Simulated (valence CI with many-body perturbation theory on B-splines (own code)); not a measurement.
**E1 line list for Cn⁹⁶⁺**

Computed by valence CI with perturbative core correlation (CI+MBPT): six valence electrons over a frozen Dirac-Fock core [Ne], a basis of 9 s, 9 p, 8 d, 6 f, 3 g, 1 h functions for each j, with the one-electron correlation potential Σ1 (screened to all orders), the two-electron term Σ2, the three-electron term Σ3, Breit, model QED; selected single and double excitations, second order for the rest, scaled by the run's own slope (own B-spline code, finite nucleus).

No measured spectrum was set against this ion. As an estimate, large intervals hold to a few tenths of a per cent, small ones and those within an open d or f shell to about a per cent. Among the levels kept, up to 1700 cm⁻¹ of a level comes from second order outside the variational space, and about a tenth of that is noise between levels of different J, which matters for small intervals. The start configuration was taken from a lighter ion of the sequence.

Lines 1 to 50 of 181 in falling wavelength, among levels below 3856.4 eV, chosen from the strongest by gf and those to the six lowest levels. Wavelengths and rates use the calculated energies. Electric multipoles are in the length gauge with retardation, E1 and E2 with the static RPA response of the core. Weak lines are less certain than strong ones. Lines between different terms over intervals too small for the method are left out, as are lines whose strength nearly cancels. The highest levels of a list are the least certain.

Levels are named by their leading jj configuration (3d3/2^4 stands for four electrons in 3d with j = 3/2), which in mixed levels can hold well under half, so a name can repeat and another be missing. Letters in brackets count levels of one name in rising energy.

```csv
λ vac (nm),Upper,Lower,A (s⁻¹),S (a.u.) with core polarisation,S without
4.878,(3s 3p1/2^2 3p3/2^2 3d3/2) J=2 [a],(3s^2 3p1/2 3p3/2^2 3d3/2) J=2 [c],1.61e+09,4.61e-04,4.66e-04
4.745,(3s 3p1/2^2 3p3/2^2 3d3/2) J=1 [b],(3s^2 3p1/2 3p3/2^2 3d3/2) J=1 [d],2.44e+09,3.86e-04,3.91e-04
4.577,(3s 3p1/2^2 3p3/2^2 3d3/2) J=3,(3s^2 3p1/2 3p3/2^2 3d3/2) J=2 [c],8.05e+09,2.67e-03,2.70e-03
4.328,(3s 3p1/2^2 3p3/2^2 3d3/2) J=1 [b],(3s^2 3p1/2 3p3/2^2 3d3/2) J=1 [c],2.95e+09,3.54e-04,3.58e-04
4.273,(3s 3p1/2^2 3p3/2^2 3d3/2) J=3,(3s^2 3p1/2 3p3/2^2 3d3/2) J=3 [b],2.22e+09,5.98e-04,6.05e-04
4.209,(3s 3p1/2^2 3p3/2^2 3d3/2) J=2 [b],(3s^2 3p1/2 3p3/2^2 3d3/2) J=1 [d],6.99e+09,1.29e-03,1.30e-03
4.197,(3s 3p1/2^2 3p3/2^2 3d3/2) J=4,(3s^2 3p1/2 3p3/2^2 3d3/2) J=3 [b],2.15e+10,7.05e-03,7.14e-03
4.048,(3s 3p1/2^2 3p3/2^2 3d3/2) J=0,(3s^2 3p1/2 3p3/2^2 3d3/2) J=1 [c],1.04e+10,3.41e-04,3.45e-04
3.904,(3s^2 3p1/2 3p3/2 3d3/2^2) J=3 [a],(3s^2 3p1/2 3p3/2^2 3d3/2) J=2 [c],1.38e+09,2.84e-04,2.87e-04
3.878,(3s 3p1/2^2 3p3/2^2 3d3/2) J=2 [b],(3s^2 3p1/2 3p3/2^2 3d3/2) J=1 [c],2.00e+10,2.88e-03,2.91e-03
3.844,(3s^2 3p1/2 3p3/2 3d3/2^2) J=2,(3s^2 3p1/2 3p3/2^2 3d3/2) J=3 [b],2.37e+09,3.32e-04,3.37e-04
3.752,(3s 3p1/2^2 3p3/2^2 3d3/2) J=2 [c],(3s^2 3p1/2 3p3/2^2 3d3/2) J=1 [d],1.69e+10,2.20e-03,2.23e-03
3.733,(3s 3p1/2^2 3p3/2^2 3d3/2) J=2 [b],(3s^2 3p1/2 3p3/2^2 3d3/2) J=2 [c],8.39e+09,1.08e-03,1.09e-03
3.681,(3s^2 3p1/2 3p3/2 3d3/2^2) J=3 [a],(3s^2 3p1/2 3p3/2^2 3d3/2) J=3 [b],7.95e+09,1.37e-03,1.39e-03
3.668,(3s 3p1/2^2 3p3/2^2 3d3/2) J=2 [a],(3s^2 3p1/2 3p3/2^2 3d3/2) J=3 [a],7.26e+09,8.85e-04,8.96e-04
3.637,(3s 3p1/2^2 3p3/2^3) J=2,(3s^2 3p1/2 3p3/2^3) J=2,2.93e+10,3.48e-03,3.52e-03
3.636,(3s 3p1/2^2 3p3/2^2 3d3/2) J=1 [a],(3s^2 3p1/2 3p3/2^2 3d3/2) J=1 [b],2.18e+10,1.55e-03,1.57e-03
3.583,(3s^2 3p1/2 3p3/2 3d3/2^2) J=3 [b],(3s^2 3p1/2 3p3/2^2 3d3/2) J=2 [c],3.45e+09,5.49e-04,5.54e-04
3.578,(3s 3p1/2^2 3p3/2^2 3d3/2) J=3,(3s^2 3p1/2 3p3/2^2 3d3/2) J=4,5.71e+09,9.04e-04,9.15e-04
3.554,(3s 3p1/2^2 3p3/2^2 3d3/2) J=2 [a],(3s^2 3p1/2 3p3/2^2 3d3/2) J=2 [a],3.73e+10,4.13e-03,4.18e-03
3.554,(3s 3p1/2^2 3p3/2^2 3d3/2) J=1 [c],(3s^2 3p1/2 3p3/2^2 3d3/2) J=1 [c],2.43e+10,1.62e-03,1.64e-03
3.538,(3s^2 3p1/2 3p3/2 3d3/2^2) J=2,(3s^2 3p1/2 3p3/2^2 3d3/2) J=2 [b],7.65e+09,8.36e-04,8.46e-04
3.525,(3s 3p1/2^2 3p3/2^2 3d3/2) J=4,(3s^2 3p1/2 3p3/2^2 3d3/2) J=4,3.75e+10,7.29e-03,7.38e-03
3.524,(3s 3p1/2^2 3p3/2^2 3d3/2) J=1 [a],(3s^2 3p1/2 3p3/2^2 3d3/2) J=0,1.67e+10,1.08e-03,1.09e-03
3.505,(3s 3p1/2^2 3p3/2^3) J=2,(3s^2 3p1/2 3p3/2^3) J=1,5.06e+10,5.37e-03,5.44e-03
3.495,(3s 3p1/2^2 3p3/2^2 3d3/2) J=1 [a],(3s^2 3p1/2 3p3/2^2 3d3/2) J=2 [a],1.94e+10,1.23e-03,1.24e-03
3.495,(3s 3p1/2^2 3p3/2^2 3d3/2) J=3,(3s^2 3p1/2 3p3/2^2 3d3/2) J=3 [a],4.17e+10,6.16e-03,6.23e-03
3.447,(3s^2 3p1/2 3p3/2^2 3d3/2) J=1 [a],(3s^2 3p1/2 3p3/2^3) J=2,2.35e+10,1.43e-03,1.45e-03
3.444,(3s 3p1/2^2 3p3/2^2 3d3/2) J=4,(3s^2 3p1/2 3p3/2^2 3d3/2) J=3 [a],2.10e+10,3.81e-03,3.85e-03
3.432,(3s 3p1/2^2 3p3/2^2 3d3/2) J=1 [c],(3s^2 3p1/2 3p3/2^2 3d3/2) J=2 [c],1.38e+10,8.27e-04,8.37e-04
3.421,(3s 3p1/2^2 3p3/2^2 3d3/2) J=2 [a],(3s^2 3p1/2 3p3/2^2 3d3/2) J=1 [a],4.73e+10,4.67e-03,4.73e-03
3.406,(3s^2 3p1/2 3p3/2 3d3/2^2) J=4,(3s^2 3p1/2 3p3/2^2 3d3/2) J=3 [b],1.19e+10,2.09e-03,2.11e-03
3.406,(3s^2 3p1/2 3p3/2 3d3/2^2) J=1 [a],(3s^2 3p1/2 3p3/2^2 3d3/2) J=2 [b],9.22e+10,5.39e-03,5.45e-03
3.399,(3s^2 3p1/2 3p3/2 3d3/2^2) J=3 [a],(3s^2 3p1/2 3p3/2^2 3d3/2) J=2 [b],5.54e+09,7.52e-04,7.59e-04
3.395,(3s^2 3p1/2 3p3/2 3d3/2^2) J=3 [b],(3s^2 3p1/2 3p3/2^2 3d3/2) J=3 [b],2.49e+10,3.37e-03,3.40e-03
3.392,(3s 3p1/2^2 3p3/2^2 3d3/2) J=3,(3s^2 3p1/2 3p3/2^2 3d3/2) J=2 [a],3.35e+10,4.52e-03,4.57e-03
3.369,(3s 3p1/2^2 3p3/2^2 3d3/2) J=2 [c],(3s^2 3p1/2 3p3/2^2 3d3/2) J=2 [c],3.17e+10,2.99e-03,3.02e-03
3.366,(3s 3p1/2^2 3p3/2^2 3d3/2) J=1 [a],(3s^2 3p1/2 3p3/2^2 3d3/2) J=1 [a],1.59e+10,8.99e-04,9.10e-04
3.328,(3s^2 3p1/2 3p3/2^2 3d3/2) J=1 [a],(3s^2 3p1/2 3p3/2^3) J=1,2.34e+10,1.28e-03,1.29e-03
3.322,(3s^2 3p1/2 3p3/2^2 3d3/2) J=2 [a],(3s^2 3p1/2 3p3/2^3) J=2,1.62e+10,1.46e-03,1.48e-03
3.269,(3s 3p1/2^2 3p3/2^2 3d3/2) J=2 [b],(3s^2 3p1/2 3p3/2^2 3d3/2) J=2 [b],6.38e+10,5.50e-03,5.56e-03
3.264,(3s 3p1/2^2 3p3/2^2 3d3/2) J=1 [b],(3s^2 3p1/2 3p3/2^2 3d3/2) J=1 [b],2.99e+10,1.54e-03,1.56e-03
3.228,(3s^2 3p1/2 3p3/2^2 3d3/2) J=3 [a],(3s^2 3p1/2 3p3/2^3) J=2,1.35e+10,1.57e-03,1.58e-03
3.227,(3s^2 3p1/2 3p3/2 3d3/2^2) J=2,(3s^2 3p1/2 3p3/2^2 3d3/2) J=1 [b],8.50e+09,7.05e-04,7.11e-04
3.211,(3s^2 3p1/2 3p3/2^2 3d3/2) J=2 [a],(3s^2 3p1/2 3p3/2^3) J=1,1.25e+10,1.02e-03,1.03e-03
3.204,(3s^2 3p1/2 3p3/2^2 3d3/2) J=1 [b],(3s^2 3p1/2 3p3/2^3) J=2,1.31e+11,6.37e-03,6.44e-03
3.203,(3s 3p1/2^2 3p3/2^2 3d3/2) J=1 [a],(3s 3p1/2^2 3p3/2^3) J=2,6.97e+10,3.39e-03,3.42e-03
3.203,(3s^2 3p1/2 3p3/2 3d3/2^2) J=2,(3s^2 3p1/2 3p3/2^2 3d3/2) J=3 [a],6.51e+10,5.28e-03,5.34e-03
3.201,(3s^2 3p1/2^2 3d3/2 3d5/2) J=2,(3s^2 3p1/2^2 3p3/2 3d5/2) J=1,1.53e+10,1.24e-03,1.25e-03
3.201,(3s 3p1/2^2 3p3/2^2 3d3/2) J=2 [c],(3s^2 3p1/2 3p3/2^2 3d3/2) J=3 [b],2.04e+10,1.65e-03,1.67e-03
```

Cost: the run behind this took 5.1 min of wall time on one thread of Intel Xeon at 2.3 GHz. The host was shared, so the time is rough.
